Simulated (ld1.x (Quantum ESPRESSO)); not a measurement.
## einsteinium, TM: configuration errors across variants

| Property | Result |
| --- | --- |
| Element | Es (Z = 99) |
| Generator | ld1.x (Quantum ESPRESSO) 7.5 |
| Type | norm-conserving Troullier–Martins (Kleinman–Bylander form) |
| Functional | LDA (PZ) |
| Relativity | scalar-relativistic |
| Frozen core | [Xe] 4f14 5d10 5f10 |
| Valence charge | 11 |
| Reference configuration | 6s2 6p6 6d1 7s1.5 7p0.5 |
| Partial waves | 6s (bound): rc 1.50 bohr; 6p (bound): rc 2.35 bohr; 6d (bound): rc 3.15 bohr |
| Local potential | the d channel |
| Core correction | none |

Occupied shells without a wave of their own: 7p, 7s. They enter only through the test configuration that unscreens the potential.

All-electron excitation energies from the reference (eV): (1) 6s2 6p6 6d1 7s2 7p0 -1.936; (2) 6s2 6p6 6d1 7s1 7p0 5.799; (3) 6s2 6p6 6d1 7s0 7p0 19.524; (4) 6s2 6p6 6d1 7s0 7p1 10.798; (5) 6s2 6p6 6d1.5 7s1.5 7p0 -0.383; (6) 6s2 6p6 6d1 7s0 7p2 6.322; (7) 6s2 6p6 6d1 7s1.5 7p0 1.221.

For the base: The 7p, 7s levels have no wave, so the channel is fitted at the deeper level alone: the likely source of the large errors.

The file “base” misses its own reference levels by 1.2 eV. The file “wave 6p (bound): rc 2.35 bohr becomes 6p (bound): rc 1.58 bohr” misses its own reference levels by 1.2 eV. The file “wave 6p (bound): rc 2.35 bohr becomes 6p (bound): rc 1.74 bohr” misses its own reference levels by 1.2 eV. The file “wave 6p (bound): rc 2.35 bohr becomes 6p (bound): rc 2.10 bohr” misses its own reference levels by 1.2 eV. The file “wave 6p (bound): rc 2.35 bohr becomes 6p (bound): rc 2.32 bohr” misses its own reference levels by 1.2 eV. The file “wave 6p (bound): rc 2.35 bohr becomes 6p (bound): rc 2.64 bohr” misses its own reference levels by 1.2 eV. The file “wave 6p (bound): rc 2.35 bohr becomes 6p (bound): rc 3.30 bohr” misses its own reference levels by 1.2 eV. The file “wave 6p (bound): rc 2.35 bohr becomes 6p (bound): rc 3.46 bohr” misses its own reference levels by 1.2 eV.

Errors AE − PS in meV (a dash: test not solved or not reliable):

```csv
change,(1),(2),(3),(4),(5),(6),(7),bound ghosts
base,+544,-779,-3021,-2473,-21,-2128,-29,none
wave 6p (bound): rc 2.35 bohr becomes 6p (bound): rc 1.58 bohr,+554,-756,-2972,-2491,-11,-2178,-14,none
wave 6p (bound): rc 2.35 bohr becomes 6p (bound): rc 1.74 bohr,+553,-759,-2978,-2490,-12,-2175,-15,none
wave 6p (bound): rc 2.35 bohr becomes 6p (bound): rc 2.10 bohr,+549,-768,-3001,-2484,-16,-2154,-22,none
wave 6p (bound): rc 2.35 bohr becomes 6p (bound): rc 2.32 bohr,+545,-777,-3017,-2475,-20,-2134,-28,none
wave 6p (bound): rc 2.35 bohr becomes 6p (bound): rc 2.64 bohr,+539,-790,-3041,-2459,-26,-2098,-37,none
wave 6p (bound): rc 2.35 bohr becomes 6p (bound): rc 3.30 bohr,+539,-791,-3042,-2458,-26,-2096,-38,none
wave 6p (bound): rc 2.35 bohr becomes 6p (bound): rc 3.46 bohr,+541,-788,-3037,-2462,-25,-2105,-35,none
```

(1) Give the same row for: wave 6p (bound): rc 2.35 bohr becomes 6p (bound): rc 3.02 bohr.

Answers

(1) +537, -797, -3051, -2451, -29, -2082, -42; bound ghosts: none.

Time and hardware: 9 timed runs behind this took 3.1 to 3.2 s of wall time each (median 3.2 s), on one thread (processor not recorded).
